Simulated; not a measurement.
The numbers below are computed, except where a source is named.
Species: the nobelium ion No2+. Configuration: [Rn] 5f13 7p1 (not the ground configuration).

Code: a radial shooting solver on a logarithmic mesh with Libxc functionals. Model: Dirac Kohn-Sham, PBE, spin-unpolarised, spherical densities, finite nucleus; open shells are shared between the two j in proportion to 2j + 1; Fermi nuclear charge, rms radius 5.9 fm (estimated from 0.836 A^(1/3) + 0.57 fm).

Energy parts (hartree):
| part | energy |
|---|---|
| total | -36758.5065 |
| kinetic | 48009.3822 |
| electron-nucleus | -97613.4343 |
| Hartree | 13427.9953 |
| exchange-correlation | -582.4497 |

Orbitals (lengths in bohr, moments of r in powers of bohr; <r^-3> diverges for s and p1/2; r(max) is where P^2 peaks):
| orbital | occ. | eigenvalue (hartree) | <r^2> | <r^-3> | <r^4> | r(max) |
|---|---|---|---|---|---|---|
| 1s1/2 | 2 | -5493.711 | 0.0001930 | - | 1.109e-07 | 0.006636 |
| 2s1/2 | 2 | -1069.384 | 0.002789 | - | 0.00001418 | 0.04114 |
| 2p1/2 | 2 | -1036.824 | 0.001866 | - | 7.781e-06 | 0.02831 |
| 2p3/2 | 4 | -798.4689 | 0.003019 | 51760 | 0.00001798 | 0.03864 |
| 3s1/2 | 2 | -279.0241 | 0.01816 | - | 0.0005041 | 0.1170 |
| 3p1/2 | 2 | -263.6816 | 0.01609 | - | 0.0004171 | 0.1074 |
| 3p3/2 | 4 | -207.3006 | 0.02209 | 13450 | 0.0007648 | 0.1276 |
| 3d3/2 | 4 | -183.1904 | 0.01635 | 2418 | 0.0004708 | 0.09730 |
| 3d5/2 | 6 | -172.5320 | 0.01792 | 1739 | 0.0005551 | 0.1025 |
| 4s1/2 | 2 | -75.68588 | 0.08251 | - | 0.009740 | 0.2592 |
| 4p1/2 | 2 | -68.46138 | 0.08109 | - | 0.009625 | 0.2540 |
| 4p3/2 | 4 | -53.02035 | 0.1064 | 3757 | 0.01640 | 0.2920 |
| 4d3/2 | 4 | -41.64419 | 0.1031 | 648.4 | 0.01622 | 0.2784 |
| 4d5/2 | 6 | -38.93580 | 0.1106 | 451.6 | 0.01863 | 0.2888 |
| 4f5/2 | 6 | -23.94553 | 0.09899 | 118.3 | 0.01689 | 0.2400 |
| 4f7/2 | 8 | -23.18424 | 0.1025 | 109.0 | 0.01803 | 0.2445 |
| 5s1/2 | 2 | -18.13777 | 0.3339 | - | 0.1556 | 0.5250 |
| 5p1/2 | 2 | -15.10618 | 0.3538 | - | 0.1776 | 0.5343 |
| 5p3/2 | 4 | -11.03847 | 0.4649 | 982.4 | 0.3074 | 0.6093 |
| 5d3/2 | 4 | -6.60487 | 0.5561 | 146.5 | 0.4631 | 0.6419 |
| 5d5/2 | 6 | -6.00669 | 0.6012 | 99.86 | 0.5429 | 0.6651 |
| 5f5/2 | 5.57143 | -1.11143 | 1.200 | 14.80 | 2.945 | 0.7737 |
| 5f7/2 | 7.42857 | -1.02102 | 1.286 | 13.17 | 3.454 | 0.7903 |
| 6s1/2 | 2 | -3.15982 | 1.601 | - | 3.685 | 1.095 |
| 6p1/2 | 2 | -2.23616 | 1.966 | - | 5.740 | 1.180 |
| 6p3/2 | 4 | -1.59003 | 2.830 | 144.1 | 12.04 | 1.396 |
| 7p1/2 | 0.333333 | -0.51652 | 14.22 | - | 293.2 | 3.188 |
| 7p3/2 | 0.666667 | -0.43894 | 18.83 | 18.83 | 503.6 | 3.763 |

The highest occupied level is 7p3/2 at -11.944 eV. The electron density at the nucleus is 1.449e+07 e/bohr^3. Summed over all electrons, <r^2> = 64.65 bohr^2, which gives a Langevin (diamagnetic) susceptibility term of -51.2 x 10^-6 cm^3/mol.

The run behind this took 0.23 s of wall time on one thread (processor not recorded).
